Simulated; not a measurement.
Reaction (ligand exchange at a Zn–C bond): `C[S][Zn][CH](C)C` + CH₃SH → `C[S][Zn][S]C` + propane

Program: an electronic-structure code. Geometries: PBE0-D4/def2-TZVP. ΔE: electronic, gas phase. CCSD(T)/CBS is the MP2 limit (def2-TZVPP, def2-QZVPP) plus CCSD(T) − MP2 in def2-TZVPP, frozen cores. This one scheme is used for every species. Functionals use def2-TZVPP. Scalar relativity is left out up to krypton. Each species was taken in one conformer, which may not be the lowest.

CCSD(T)/CBS gives -1.27 eV.

Task: Another level gave -1.26 eV. Which?
A. LDA (SPW92)/def2-TZVPP
B. PBE/def2-TZVPP
C. HF/def2-TZVPP
D. LC-ωPBE/def2-TZVPP

Result: D. LC-ωPBE -1.26, PBE -1.22, HF/def2-TZVPP -1.49, LDA (SPW92) -1.16 eV.

Largest T1 diagnostic among the species: 0.013.

From PBE to PBE0 (25 % exact exchange), in def2-TZVPP and without D4, ΔE moves by −0.06 eV. At CCSD(T), def2-SVP lies +0.12 eV from the extrapolated value and def2-TZVPP +0.08 eV.

Wall times of runs on species here: PBE0-D4/def2-TZVP vibrational analysis (4 runs), 7.5 s to 2.2 min each. They ran on 2 to 4 threads of AMD EPYC 7R13 or Intel Xeon 6975P-C (where recorded), plus one NVIDIA H100 GPU for 2 of the runs. Some shared hosts and GPUs; development build.
